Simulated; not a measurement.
Species: neutral tennessine. Configuration: [Rn] 5f14 6d10 7s1.75 7p5.25 (fractional occupations, a model configuration).

Calculated with a radial shooting solver on a logarithmic mesh with Libxc functionals: scalar-relativistic Kohn-Sham, PBEsol, spin-polarised, spherical densities, point nucleus; open shells are filled with parallel spins first (spin-orbit coupling, left out, can overturn this in heavy ions).

Energy parts (eV):
part                       energy
total                 -1446901.28
kinetic                2072609.54
electron-nucleus      -4002350.37
Hartree                 502873.24
exchange-correlation    -20033.70

Orbitals (lengths in bohr, moments of r in powers of bohr; <r^-3> diverges for s and p1/2; r(max) is where P^2 peaks; r(90%) holds 90 % of the orbital's charge):
[
 {"orbital": "1s up", "occ.": "1", "eigenvalue (eV)": "-220190.1", "r(max)": "0.004492", "r(90%)": "0.0171", "<r>": "0.008822", "<r^-3>": "-"},
 {"orbital": "1s down", "occ.": "1", "eigenvalue (eV)": "-220190.1", "r(max)": "0.004492", "r(90%)": "0.0171", "<r>": "0.008822", "<r^-3>": "-"},
 {"orbital": "2s up", "occ.": "1", "eigenvalue (eV)": "-45951.79", "r(max)": "0.03083", "r(90%)": "0.0594", "<r>": "0.03727", "<r^-3>": "-"},
 {"orbital": "2s down", "occ.": "1", "eigenvalue (eV)": "-45951.78", "r(max)": "0.03083", "r(90%)": "0.0594", "<r>": "0.03727", "<r^-3>": "-"},
 {"orbital": "2p up", "occ.": "3", "eigenvalue (eV)": "-32802.65", "r(max)": "0.02997", "r(90%)": "0.0647", "<r>": "0.03922", "<r^-3>": "145100"},
 {"orbital": "2p down", "occ.": "3", "eigenvalue (eV)": "-32802.64", "r(max)": "0.02997", "r(90%)": "0.0647", "<r>": "0.03922", "<r^-3>": "145100"},
 {"orbital": "3s up", "occ.": "1", "eigenvalue (eV)": "-12445.66", "r(max)": "0.09060", "r(90%)": "0.146", "<r>": "0.09831", "<r^-3>": "-"},
 {"orbital": "3s down", "occ.": "1", "eigenvalue (eV)": "-12445.65", "r(max)": "0.09060", "r(90%)": "0.146", "<r>": "0.09831", "<r^-3>": "-"},
 {"orbital": "3p up", "occ.": "3", "eigenvalue (eV)": "-8971.878", "r(max)": "0.1018", "r(90%)": "0.166", "<r>": "0.1106", "<r^-3>": "38980"},
 {"orbital": "3p down", "occ.": "3", "eigenvalue (eV)": "-8971.868", "r(max)": "0.1018", "r(90%)": "0.166", "<r>": "0.1106", "<r^-3>": "38980"},
 {"orbital": "3d up", "occ.": "5", "eigenvalue (eV)": "-7158.025", "r(max)": "0.08484", "r(90%)": "0.159", "<r>": "0.1026", "<r^-3>": "3161"},
 {"orbital": "3d down", "occ.": "5", "eigenvalue (eV)": "-7158.016", "r(max)": "0.08484", "r(90%)": "0.159", "<r>": "0.1026", "<r^-3>": "3161"},
 {"orbital": "4s up", "occ.": "1", "eigenvalue (eV)": "-3647.682", "r(max)": "0.2017", "r(90%)": "0.300", "<r>": "0.2099", "<r^-3>": "-"},
 {"orbital": "4s down", "occ.": "1", "eigenvalue (eV)": "-3647.669", "r(max)": "0.2017", "r(90%)": "0.300", "<r>": "0.2099", "<r^-3>": "-"},
 {"orbital": "4p up", "occ.": "3", "eigenvalue (eV)": "-2531.039", "r(max)": "0.2320", "r(90%)": "0.348", "<r>": "0.2417", "<r^-3>": "11540"},
 {"orbital": "4p down", "occ.": "3", "eigenvalue (eV)": "-2531.025", "r(max)": "0.2320", "r(90%)": "0.348", "<r>": "0.2417", "<r^-3>": "11540"},
 {"orbital": "4d up", "occ.": "5", "eigenvalue (eV)": "-1842.744", "r(max)": "0.2352", "r(90%)": "0.367", "<r>": "0.2500", "<r^-3>": "887.9"},
 {"orbital": "4d down", "occ.": "5", "eigenvalue (eV)": "-1842.729", "r(max)": "0.2352", "r(90%)": "0.367", "<r>": "0.2500", "<r^-3>": "887.9"},
 {"orbital": "4f up", "occ.": "7", "eigenvalue (eV)": "-1228.122", "r(max)": "0.1973", "r(90%)": "0.358", "<r>": "0.2362", "<r^-3>": "208.3"},
 {"orbital": "4f down", "occ.": "7", "eigenvalue (eV)": "-1228.108", "r(max)": "0.1973", "r(90%)": "0.358", "<r>": "0.2362", "<r^-3>": "208.3"},
 {"orbital": "5s up", "occ.": "1", "eigenvalue (eV)": "-1000.912", "r(max)": "0.4000", "r(90%)": "0.577", "<r>": "0.4110", "<r^-3>": "-"},
 {"orbital": "5s down", "occ.": "1", "eigenvalue (eV)": "-1000.890", "r(max)": "0.4000", "r(90%)": "0.577", "<r>": "0.4110", "<r^-3>": "-"},
 {"orbital": "5p up", "occ.": "3", "eigenvalue (eV)": "-625.8912", "r(max)": "0.4685", "r(90%)": "0.686", "<r>": "0.4855", "<r^-3>": "3420"},
 {"orbital": "5p down", "occ.": "3", "eigenvalue (eV)": "-625.8681", "r(max)": "0.4685", "r(90%)": "0.686", "<r>": "0.4855", "<r^-3>": "3420"},
 {"orbital": "5d up", "occ.": "5", "eigenvalue (eV)": "-370.5488", "r(max)": "0.5138", "r(90%)": "0.781", "<r>": "0.5442", "<r^-3>": "236.2"},
 {"orbital": "5d down", "occ.": "5", "eigenvalue (eV)": "-370.5198", "r(max)": "0.5138", "r(90%)": "0.781", "<r>": "0.5442", "<r^-3>": "236.2"},
 {"orbital": "5f up", "occ.": "7", "eigenvalue (eV)": "-140.3652", "r(max)": "0.5558", "r(90%)": "0.931", "<r>": "0.6255", "<r^-3>": "43.06"},
 {"orbital": "5f down", "occ.": "7", "eigenvalue (eV)": "-140.3289", "r(max)": "0.5558", "r(90%)": "0.931", "<r>": "0.6255", "<r^-3>": "43.06"},
 {"orbital": "6s up", "occ.": "1", "eigenvalue (eV)": "-210.8208", "r(max)": "0.7769", "r(90%)": "1.14", "<r>": "0.8147", "<r^-3>": "-"},
 {"orbital": "6s down", "occ.": "1", "eigenvalue (eV)": "-210.7689", "r(max)": "0.7769", "r(90%)": "1.14", "<r>": "0.8147", "<r^-3>": "-"},
 {"orbital": "6p up", "occ.": "3", "eigenvalue (eV)": "-103.5063", "r(max)": "0.9541", "r(90%)": "1.45", "<r>": "1.025", "<r^-3>": "775.7"},
 {"orbital": "6p down", "occ.": "3", "eigenvalue (eV)": "-103.4359", "r(max)": "0.9541", "r(90%)": "1.45", "<r>": "1.024", "<r^-3>": "776.3"},
 {"orbital": "6d up", "occ.": "5", "eigenvalue (eV)": "-31.6558", "r(max)": "1.180", "r(90%)": "1.97", "<r>": "1.350", "<r^-3>": "37.30"},
 {"orbital": "6d down", "occ.": "5", "eigenvalue (eV)": "-31.4628", "r(max)": "1.179", "r(90%)": "1.96", "<r>": "1.347", "<r^-3>": "37.52"},
 {"orbital": "7s up", "occ.": "1", "eigenvalue (eV)": "-25.8733", "r(max)": "1.657", "r(90%)": "2.64", "<r>": "1.847", "<r^-3>": "-"},
 {"orbital": "7s down", "occ.": "0.75", "eigenvalue (eV)": "-25.4474", "r(max)": "1.653", "r(90%)": "2.63", "<r>": "1.843", "<r^-3>": "-"},
 {"orbital": "7p up", "occ.": "3", "eigenvalue (eV)": "-6.5891", "r(max)": "2.362", "r(90%)": "4.17", "<r>": "2.817", "<r^-3>": "81.43"},
 {"orbital": "7p down", "occ.": "2.25", "eigenvalue (eV)": "-6.1074", "r(max)": "2.365", "r(90%)": "4.22", "<r>": "2.843", "<r^-3>": "80.21"}
]

The highest occupied level is 7p down at -6.107 eV. Summed over all electrons, <r^2> = 97.70 bohr^2, which gives a Langevin (diamagnetic) susceptibility term of -77.4 x 10^-6 cm^3/mol.

Timing: the run behind this took 0.42 s of wall time on one thread (processor not recorded).
